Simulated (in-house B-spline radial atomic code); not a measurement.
# Lv⁺: [He] 2s2 (2p1/2)1 (2p3/2)4 3s2 3p6 3d10 4s2 4p6 4d10 4f14 5s2 5p6 5d10 5f14 6s2 6p6 6d10 7s2 7p4 (with a hole in an inner shell)

Computed with a B-spline radial code for spherical atoms: Dirac-Kohn-Sham PBE, spherical fractional occupations, Fermi nucleus of rms radius 6.12259 fm.

Screening seen three ways: the hydrogenic charge with the same mean radius, Z_r = [3n² - l(l+1)]/(2<r>), the one with the same energy, Z_e = n√(-2ε), and Slater's rules. Values are occupation-weighted means over j. An effective charge above Z reflects the relativistic contraction of the inner shells.

```json
{"shell": "1s", "electrons": "2", "ε (eV)": "-212030", "<r> (bohr)": "0.009146", "Z_r": "164.00", "Z_e": "124.83", "Slater": "115.70"}
{"shell": "2s", "electrons": "2", "ε (eV)": "-44207", "<r> (bohr)": "0.03732", "Z_r": "160.76", "Z_e": "114.00", "Slater": "112.20"}
{"shell": "2p", "electrons": "5", "ε (eV)": "-32599", "<r> (bohr)": "0.03973", "Z_r": "125.85", "Z_e": "97.90", "Slater": "112.20"}
{"shell": "3s", "electrons": "2", "ε (eV)": "-12017", "<r> (bohr)": "0.09936", "Z_r": "135.87", "Z_e": "89.16", "Slater": "105.60"}
{"shell": "3p", "electrons": "6", "ε (eV)": "-9351.5", "<r> (bohr)": "0.1078", "Z_r": "115.93", "Z_e": "78.65", "Slater": "105.60"}
{"shell": "3d", "electrons": "10", "ε (eV)": "-7130.4", "<r> (bohr)": "0.1026", "Z_r": "102.37", "Z_e": "68.68", "Slater": "95.85"}
{"shell": "4s", "electrons": "2", "ε (eV)": "-3526.8", "<r> (bohr)": "0.213", "Z_r": "112.67", "Z_e": "64.40", "Slater": "89.25"}
{"shell": "4p", "electrons": "6", "ε (eV)": "-2645.6", "<r> (bohr)": "0.2376", "Z_r": "96.81", "Z_e": "55.78", "Slater": "89.25"}
{"shell": "4d", "electrons": "10", "ε (eV)": "-1840.8", "<r> (bohr)": "0.2501", "Z_r": "83.97", "Z_e": "46.53", "Slater": "77.85"}
{"shell": "4f", "electrons": "14", "ε (eV)": "-1228.2", "<r> (bohr)": "0.2366", "Z_r": "76.08", "Z_e": "38.00", "Slater": "66.45"}
{"shell": "5s", "electrons": "2", "ε (eV)": "-968.84", "<r> (bohr)": "0.4181", "Z_r": "89.69", "Z_e": "42.19", "Slater": "59.35"}
{"shell": "5p", "electrons": "6", "ε (eV)": "-665.97", "<r> (bohr)": "0.4792", "Z_r": "76.17", "Z_e": "34.98", "Slater": "59.35"}
{"shell": "5d", "electrons": "10", "ε (eV)": "-376.11", "<r> (bohr)": "0.5453", "Z_r": "63.27", "Z_e": "26.29", "Slater": "45.85"}
{"shell": "6s", "electrons": "2", "ε (eV)": "-207.86", "<r> (bohr)": "0.8315", "Z_r": "64.94", "Z_e": "23.45", "Slater": "27.35"}
{"shell": "5f", "electrons": "14", "ε (eV)": "-146.76", "<r> (bohr)": "0.6272", "Z_r": "50.23", "Z_e": "16.42", "Slater": "34.45"}
{"shell": "6p", "electrons": "6", "ε (eV)": "-119.29", "<r> (bohr)": "1.013", "Z_r": "52.34", "Z_e": "17.77", "Slater": "27.35"}
{"shell": "6d", "electrons": "10", "ε (eV)": "-38.981", "<r> (bohr)": "1.354", "Z_r": "37.68", "Z_e": "10.16", "Slater": "13.85"}
{"shell": "7s", "electrons": "2", "ε (eV)": "-31.465", "<r> (bohr)": "1.883", "Z_r": "39.04", "Z_e": "10.65", "Slater": "7.95"}
{"shell": "7p", "electrons": "4", "ε (eV)": "-14.501", "<r> (bohr)": "2.651", "Z_r": "27.35", "Z_e": "7.23", "Slater": "7.95"}
```

The least bound orbital is 7p3/2 at -11.74 eV, and it is also the most diffuse (<r> = 2.892 bohr). The part-filled 2p shell lies below the filled 7s shell in orbital energy.

The calculation behind this took 1.9 s of wall time on one thread (processor not recorded).
